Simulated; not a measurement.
Results of a calculation; reference values are marked as such.
No4+, configuration [Rn] 5f12. Code: a radial shooting solver on a logarithmic mesh with Libxc functionals. Model: Dirac Kohn-Sham, PBE, spin-unpolarised, spherical densities, finite nucleus; open shells fill j = l - 1/2 first; Fermi nuclear charge, rms radius 5.9 fm (estimated from 0.836 A^(1/3) + 0.57 fm).

X-ray form factor f0, the Fourier transform of the density (f0(0) = 98):

| sin(theta)/lambda (1/angstrom) | f0 (electrons) |
|---|---|
| 0.05 | 97.205 |
| 0.1 | 94.931 |
| 0.15 | 91.470 |
| 0.2 | 87.219 |
| 0.25 | 82.579 |
| 0.3 | 77.885 |
| 0.4 | 69.166 |
| 0.5 | 61.853 |
| 0.6 | 55.880 |
| 0.8 | 46.795 |
| 1 | 40.152 |
| 1.25 | 33.871 |
| 1.5 | 28.853 |
| 2 | 21.149 |

Timing: the calculation behind this took 0.23 s of wall time on one thread (processor not recorded).
